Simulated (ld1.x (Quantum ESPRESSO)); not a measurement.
Pseudopotential generation for Zn (Z = 30): TM, PBE, scalar-relativistic.

```
Element                 : zinc (Zn)
Generator               : ld1.x (Quantum ESPRESSO) 7.5
Type                    : norm-conserving Troullier–Martins (Kleinman–Bylander form)
Functional              : PBE
Relativity              : scalar-relativistic
Frozen core             : [Ar] 3d10
Valence charge          : 2
Reference configuration : 4s2 4p0
Partial waves           : 4s (bound): rc 1.85 bohr; 4p (bound, empty): rc 2.30 bohr; 4d channel at -0.15 Ry: rc 2.35 bohr
Local potential         : the d channel
Core correction         : none
```

All-electron outer shells of the reference configuration (PBE, scalar-relativistic, ld1.x):

```
shell  level (eV)  outermost node (bohr)  outermost maximum (bohr)
   3p      -83.40                   0.25                      0.59
   3d      -10.14                      –                      0.57
   4s       -5.98                   0.85                      2.09
   4p       -1.12                   0.92                      3.08
```

What the tests gave:

```
Cutoffs needed      : 12 Ry and 30 Ry (the cutoffs (Ry, on a coarse ladder) from which the occupation-weighted sum of valence levels, in a spherical-Bessel basis at the reference potential, stays within 10 and 1 mRy of its value at 400 Ry)
Ghost test          : ghost states, extra bound levels that the all-electron valence spectrum of the same l lacks: s at -380.8 eV, p at -185.2 eV; a true bound ghost makes a file unfit for plane-wave use (spherical-Bessel basis up to 400 Ry, 20 bohr box)
Configuration tests : 3 of 5 tests not solved or not reliable; not counted: 4s1 4p0 (solver errors, printed error -3.7 eV); 4s1.5 4p0 (solver errors, printed error -8.3 eV); 4s1 4p1 (solver errors, printed error -13.6 eV)
```

Generation and tests took about 1.9 s on one core of a shared server CPU.
